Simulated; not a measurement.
Compounds of B with 3 ligands, in which CH3 is traded for OCH3. Quantity: electronic atomisation energy to ground-state atoms, in kcal/mol. Each molecule is optimised on its own at B3LYP-D3(BJ)/def2-TZVP, one conformer each, not searched for the lowest. Cores are frozen in the correlated levels unless marked. Open shells are spin-unrestricted. Spin-orbit coupling is left out. Non-relativistic. CBS(X,Y): correlation extrapolated as X^-3; Hartree-Fock from the larger set. The bracket is a focal-point correction in the basis named. The first level has limits of its own: it lacks core correlation, which all-electron functionals hold.

```
n(OCH3)  species (SMILES)  RI-MP2/CBS(cc-pVTZ,cc-pVQZ)+[CCSD(T)-MP2]/cc-pVDZ  PBE/def2-TZVPD  r2SCAN-D4/def2-TZVPD (unnamed code + dftd4)
-------  ----------------  ----------------------------------------------------------  -----------------------  -------------------------------------
0                  CB(C)C                                                      1200.1                   1213.2                                 1206.7
1                 COB(C)C                                                           ?                        ?                                      ?
2                COB(C)OC                                                      1454.1                   1473.5                                 1456.5
3               COB(OC)OC                                                      1581.5                   1603.2                                 1581.9
```

Question: Fit a straight line through the known rows at each level by least squares, predict the withheld row (n(OCH3) = 1), and compare with the run.

Answer: 
- The known rows have mean n(OCH3) = 1.66667 and Σ(n(OCH3) - mean)² = 4.6667.
- RI-MP2/CBS(cc-pVTZ,cc-pVQZ)+[CCSD(T)-MP2]/cc-pVDZ: mean 1411.900, Σ(n(OCH3) - mean)(y - mean) = 593.200, slope 127.113 kcal/mol a step; the line gives 1411.900 + (127.113)×(1 - 1.66667) = 1327.2; the run gives 1329.8, +2.6 from the line, whose largest residual on the known rows is 0.2.
- PBE/def2-TZVPD: mean 1429.967, Σ(n(OCH3) - mean)(y - mean) = 606.767, slope 130.021 kcal/mol a step; the line gives 1429.967 + (130.021)×(1 - 1.66667) = 1343.3; the run gives 1345.9, +2.6 from the line, whose largest residual on the known rows is 0.2.
- r2SCAN-D4/def2-TZVPD: mean 1415.033, Σ(n(OCH3) - mean)(y - mean) = 583.533, slope 125.042 kcal/mol a step; the line gives 1415.033 + (125.042)×(1 - 1.66667) = 1331.7; the run gives 1333.8, +2.1 from the line, whose largest residual on the known rows is 0.2.
- PBE minus the first level along the series: +13.1, +16.1, +19.4, +21.7 kcal/mol.
